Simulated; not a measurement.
The gradient vanishes at this geometry of WO(OH)4.

```xyz
10

W     -0.1250     0.0000     0.4676
O      0.0997     0.0000     2.1836
O     -0.0002     0.0000    -1.5133
H      0.7979     0.0000    -2.0627
O      1.7960     0.0000     0.2308
H      2.2560     0.0000     1.0906
O     -1.1369     1.6073     0.3647
H     -1.2752     1.8791    -0.5629
O     -1.1369    -1.6073     0.3647
H     -1.2752    -1.8791    -0.5629
```
Charge 0, spin multiplicity 1.

Question: Minimum or saddle, according to PBE/def2-TZVP with def2 ECPs, restricted?

Answer: Minimum. Harmonic wavenumbers (cm⁻¹): 78, 148, 202, 206, 239, 261, 340, 419, 498, 512, 533, 572, 603, 653, 682, 694, 779, 797, 880, 978, 3672, 3674, 3682, 3769. Another start of this set ends 4.43 kcal/mol lower at this level (square pyramidal; that end against this one: sorted bond angles differing by up to 25°; C1). Spin–orbit coupling is left out, which matters for heavy atoms.
